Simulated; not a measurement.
Starting geometry of a relaxation: [SiHCl]+ (intended: bonds Si1–H2, Si1–Cl3), positions of Si1 and Cl3 exchanged.

```xyz
3

Si    -1.3750     0.3566    -0.5423
H      1.2123    -0.3144    -0.2338
Cl     0.1627    -0.0422     0.7761
```
Charge +1, spin multiplicity 2.

Does this structure survive relaxation with frozen-core CCSD(T)/def2-TZVP, unrestricted, and what comes out?

After 7 energy evaluations the energy has fallen by 15.4 kcal/mol and it keeps the bonding that the shown geometry already has, which is not the intended one. The end point (Cs): minimum.

Final geometry:
```xyz
3

Si    -1.5726     0.4079    -0.5977
H      1.2466    -0.3233    -0.1436
Cl     0.3260    -0.0846     0.7413
```

Another start of this set ends 20.1 kcal/mol lower at this level (the intended structure, bonds Si1–H2, Si1–Cl3; Cs). At the end point <S²> of the reference = 0.78. Bonds are judged by distance (1.2 times the sum of covalent radii, 1.32 for bridging hydrogen, 1.5 where pieces are held stiffly; atoms across a flat four-ring of two O, N, S or halogen bridges, and doubly bridged s-block atoms, are not joined).
